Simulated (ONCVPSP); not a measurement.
**Pseudopotential generation for Pb (Z = 82): ONCV, PBE, scalar-relativistic.**

lead (Pb), optimised norm-conserving Vanderbilt (ONCV), made with ONCVPSP 4.0.1 (PBE, scalar-relativistic). Core [Xe] 4f14, reference 5d10 6s2 6p2. Waves: 6s: rc 1.75 bohr, ncon 4, nbas 7, qcut 4 1/bohr, 3 projectors, debl 2 Ha; 6p: rc 2.00 bohr, ncon 4, nbas 7, qcut 4.2 1/bohr, 3 projectors, debl 0.8 Ha; 5d: rc 1.95 bohr, ncon 3, nbas 7, qcut 6.8 1/bohr, 2 projectors, debl 2 Ha; f scattering state at 0.16 Ha: rc 1.75 bohr, ncon 4, nbas 7, qcut 5.8 1/bohr, 2 projectors, debl 1 Ha. Local part: polynomial inside 1.10 bohr (lpopt 5, dvloc0 0 Ha). Core correction: Teter function, fcfact 2, rcfact 1.75.

All-electron outer shells of the reference configuration (PBE, scalar-relativistic, ld1.x):

```
shell  level (eV)  outermost node (bohr)  outermost maximum (bohr)
   4f     -132.89                      –                      0.35
   5p      -85.83                   0.49                      0.88
   5d      -21.18                   0.52                      1.07
   6s      -12.04                   1.01                      1.95
   6p       -3.50                   1.18                      2.67
```

**Question.** Estimate the cutoffs (Ha) at which the residual kinetic energy of the hardest occupied pseudo-wave falls to 1 and 0.1 mHa per electron.

**Answer.** 19 Ha and 39 Ha.

**Question.** Does the potential have ghost states?

**Answer.** Ghosts flagged at negative energy: s at -174.5 eV, p at -87.6 eV, f at -36.2 eV; GHOST(+) flagged for s at 25.7 eV, p at 206.5 eV, p at 416.1 eV. A true bound ghost makes a file unfit for plane-wave use.

Its largest configuration-test error is -43 meV (5d10 6s2 6p0). 2 of 4 tests not solved or not reliable.

Cost: the ONCVPSP run behind this needed 4 s (wall time) on one thread (processor not recorded).
